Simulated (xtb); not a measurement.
diethyl ether (C4H10O), singlet, geometry from GFN2-xTB.

The xtb input:
```
$ xtb coord --gfn 2 --json

# file coord
$coord
      4.3671439971       0.8115936612      -0.1913943910  c
      1.5245730417       1.2335657064      -0.2140926474  c
      0.3403775641      -0.9783018606       0.6916422938  o
     -2.2690035309      -0.7498099159       1.1516453608  c
     -3.8823044864      -0.5677835776      -1.2371792785  c
      4.9995607813       0.4055262124       1.7191096125  h
      4.8393806219      -0.7889039652      -1.3868650518  h
      5.3329963231       2.4852667366      -0.8855779318  h
      1.0239048826       2.8473815179       1.0038174151  h
      0.8932175654       1.6656384512      -2.1469424355  h
     -2.6343501218       0.8991329562       2.3697340591  h
     -2.7656888087      -2.4628606696       2.1948178343  h
     -5.8690020205      -0.6830272025      -0.7315143057  h
     -3.4248368839      -2.1167544764      -2.5068317620  h
     -3.5606572830       1.2096199474      -2.2167602947  h
$end
```

Q: Predict the partial charges in atom order from xtb with GFN2-xTB.

A: C1 -0.11, C2 0.09, O3 -0.32, C4 0.08, C5 -0.12, H6 0.05, H7 0.05, H8 0.04, H9 0.01, H10 0.02, H11 0.02, H12 0.05, H13 0.04, H14 0.05, H15 0.04

Q: Estimate the HOMO-LUMO gap that GFN2-xTB returns for this input.

A: 11.58 eV

Q: Give the total energy at the level GFN2-xTB.

A: -17.7205 Eh

Q: Give the dipole moment at the level GFN2-xTB.

A: 1.42 D
